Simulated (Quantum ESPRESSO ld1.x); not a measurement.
Values are calculated unless marked as measured or tabulated.
Am93+, 2 electrons, occupied as [He].

Level of theory: non-relativistic Kohn-Sham, LDA (Slater exchange, Perdew-Wang correlation), spin-polarised, spherical densities, point nucleus; relativity is left out, which matters for an element this heavy (ld1.x of Quantum ESPRESSO 7.5).

Energy parts (eV):
part                      energy
total                 -243750.41
kinetic                243742.92
electron-nucleus      -489321.63
Hartree                  3217.37
exchange-correlation    -1389.07

Orbitals (lengths in bohr, moments of r in powers of bohr; r(max) is where P^2 peaks):
orbital  occ.  eigenvalue (eV)   r(max)      <r>
1s          2          -120497  0.01056  0.01586

The highest occupied level is 1s at -120497 eV. Virial ratio -V/T = 2.00003. Summed over all electrons, <r^2> = 0.0006714 bohr^2, which gives a Langevin (diamagnetic) susceptibility term of -0.000532 x 10^-6 cm^3/mol.

The run behind this took 0.57 s on one thread (processor not recorded).
